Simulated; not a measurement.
Two structures of CH$_{4}$BClF$_{2}$, closed shell, reached by relaxing down either side of one saddle point (PBE0-D4/def2-TZVP). Energies are electronic, without zero-point energy. Computed with an electronic-structure code (basis: def2-TZVPP and def2-QZVPP); correlated methods freeze the cores. Extrapolation: Hartree–Fock as exp(−7.88 √X), correlation as X^−2.97. First:

B1  (-0.990, -0.386, 0.203)
C2  (-0.388, 0.971, -0.264)
F3  (-1.384, -1.311, -0.657)
F4  (-1.202, -0.656, 1.481)
H5  (2.757, -0.813, 0.004)
Cl6  (1.997, -1.771, 0.378)
H7  (0.280, 1.398, 0.485)
H8  (0.133, 0.879, -1.217)
H9  (-1.203, 1.689, -0.412)
(Å)

Second:

B1  (-0.469, -1.770, 0.584)
C2  (0.299, 1.448, -0.471)
F3  (-1.181, -1.858, -0.512)
F4  (-0.993, -1.197, 1.640)
H5  (1.024, 0.652, -0.294)
Cl6  (1.143, -2.424, 0.644)
H7  (0.517, 2.284, 0.193)
H8  (0.372, 1.774, -1.507)
H9  (-0.712, 1.090, -0.277)
(Å)

(1) Which bonds change from the first to the second?

(2) Give the saddle point's structure and its height above each. (Judge from chemistry; the value comes from the calculation.)

The T1 diagnostic stays at or below 0.012. The start structure is not quite a true minimum (one mode of 57i cm⁻¹). The end structure is not quite a true minimum (one mode of 55i cm⁻¹).

Results:

(1) CH₃BF₂ ([CH3][B]([F])[F]) + HCl → BClF₂ ([F][B]([F])[Cl]) + CH₄; bonds formed: B1–Cl6, C2–H5; bonds broken: B1–C2, H5–Cl6.

(2) The calculation gives: 1.563 eV above the first and 2.219 eV above the second (CCSD(T) at an estimated basis limit (MP2 extrapolated from triple and quadruple zeta, plus CCSD(T) − MP2 in triple zeta)).
B1  (-0.442, -0.699, 0.252)
C2  (0.056, 0.865, -0.270)
F3  (-1.108, -1.346, -0.700)
F4  (-0.918, -0.674, 1.493)
H5  (0.916, -0.203, -0.017)
Cl6  (1.489, -1.614, 0.366)
H7  (0.576, 1.513, 0.435)
H8  (0.427, 0.986, -1.287)
H9  (-0.996, 1.172, -0.273)
(Å)

Hydrogen chloride, the by-product of chloride precursors, can attack films and sites by steps of this kind.

Labels in which every atom is bracketed show which atoms are joined, not bond orders.

For scale, one of the runs: CCSD(T)/def2-TZVPP, 222 basis functions, launched by `dft run in.yaml --threads 4 --pin off --events-out ev --progress --plain --max-ram 9574MiB`. The run took 81 s on 4 CPU threads of an Intel Xeon (shared host), with 3.7 GiB of host memory at its peak.
